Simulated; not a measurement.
The fermium ion Fm86+, configuration [Ne] 3s2 3p2 (the NIST ground configuration).

Calculated with a radial shooting solver on a logarithmic mesh with Libxc functionals: non-relativistic Kohn-Sham, PBE, spin-polarised, spherical densities, point nucleus; open shells are filled with parallel spins first (spin-orbit coupling, left out, can overturn this in heavy ions); relativity is left out, which matters for an element this heavy.

Energy parts (hartree):
part                       energy
total                 -20976.5432
kinetic                20975.9367
electron-nucleus      -43167.6385
Hartree                 1408.3374
exchange-correlation    -193.1788

Orbitals (lengths in bohr, moments of r in powers of bohr; <r^-3> diverges for s and p1/2):
orbital  occ.  eigenvalue (hartree)      <r>  <r^-3>
1s up       1             -4699.501  0.01511       -
1s down     1             -4699.126  0.01511       -
2s up       1             -1068.731  0.06228       -
2s down     1             -1068.431  0.06226       -
2p up       3             -1049.802  0.05242   37370
2p down     3             -1049.394  0.05242   37360
3s up       1             -451.9281   0.1445       -
3s down     1             -450.6141   0.1446       -
3p up       2             -444.7153   0.1355   10210
3p down     0             -443.3759   0.1356   10210

The highest occupied level is 3p up at -12101.3 eV. The electron density at the nucleus is 7.233e+05 e/bohr^3. The density falls to 0.001 e/bohr^3 at r = 0.43 bohr. The spin density at the nucleus is -15.35 e/bohr^3 (1s -32.87, 2s -6.70, 3s 24.22). Spin moment in Bohr magnetons: 2. Summed over all electrons, <r^2> = 0.1193 bohr^2, which gives a Langevin (diamagnetic) susceptibility term of -0.0945 x 10^-6 cm^3/mol. Virial ratio -V/T = 2.00003.

Run time: the calculation behind this needed 0.07 s (wall time) on one thread (processor not recorded).
